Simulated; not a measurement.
A nudged elastic band was laid between two geometries of AlH4OSe (7 atoms, charge 1, multiplicity 1).

All numbers below come from RKS PBE-D4/def2-SVP.

```yaml
movable_images: 7
climbing_image: yes
spring: 5.0 eV/Å²
optimiser: quadratic models (default)
start_path: through a guess of the saddle point
force_threshold: 0.03 eV/Å
iteration_limit: 60
end_points: relaxed
```

Initial state:

```xyz
7
Properties=species:S:1:pos:R:3
O -0.329 -0.177 -1.590
Se -0.613 -1.093 0.211
Al 0.507 0.477 1.616
H -1.197 0.026 -2.013
H 0.168 -0.770 -2.203
H 0.303 -0.213 3.034
H 1.160 1.750 0.945
```

Final state:

```xyz
7
Properties=species:S:1:pos:R:3
O -0.522 -0.507 -1.631
Se -0.720 -1.281 0.224
Al 0.437 0.381 1.502
H -0.986 0.353 -1.766
H 0.410 -0.425 -1.945
H 0.374 -0.076 3.018
H 1.008 1.555 0.598
```

(1) Which bonds break or form, and what moves?

(2) Give the energies along the band, and the barrier.

(3) What is the geometry of the highest image?

(4) What are the harmonic wavenumbers there?

## Answers

(1) No bond is made or broken. The height of O1 over the plane of its neighbours goes from -0.40 to 0.33 Å.

(2) It converged. The highest image is number 3 of 0 to 8, 0.127 eV above the first end and 0.037 eV above the last; the last end lies 0.090 eV above the first. A vibrational analysis at the climbing image gives one clearly imaginary mode, 468i cm⁻¹: a first-order saddle point. Limits of this set-up: the dipole of an ion depends on the origin.

```tsv
image	path coordinate (Å)	energy (eV)	height of O1 over the plane of its neighbours (Å)
0	0.00	0.000	-0.40
1	0.23	0.002	-0.39
2	0.46	0.059	-0.22
3	0.69	0.127	0.05
4	0.80	0.115	0.16
5	0.90	0.097	0.27
6	1.01	0.091	0.32
7	1.11	0.090	0.32
8	1.22	0.090	0.33
```

(3) 
```xyz
7
Properties=species:S:1:pos:R:3:forces:R:3
O -0.445 -0.424 -1.567 0.00 0.00 0.00
Se -0.674 -1.218 0.245 0.00 0.00 0.00
Al 0.450 0.435 1.564 0.00 0.00 0.00
H -1.065 0.243 -1.933 0.00 0.00 0.00
H 0.354 -0.582 -2.114 0.00 0.00 0.00
H 0.326 -0.108 3.051 0.00 0.00 0.00
H 1.053 1.654 0.754 0.00 0.00 0.00
```

(4) 468i, 87, 192, 252, 287, 380, 453, 521, 642, 717, 1493, 1908, 1959, 3601, 3727 cm⁻¹.

The run took 9.5 min on 1 CPU thread of a shared host.
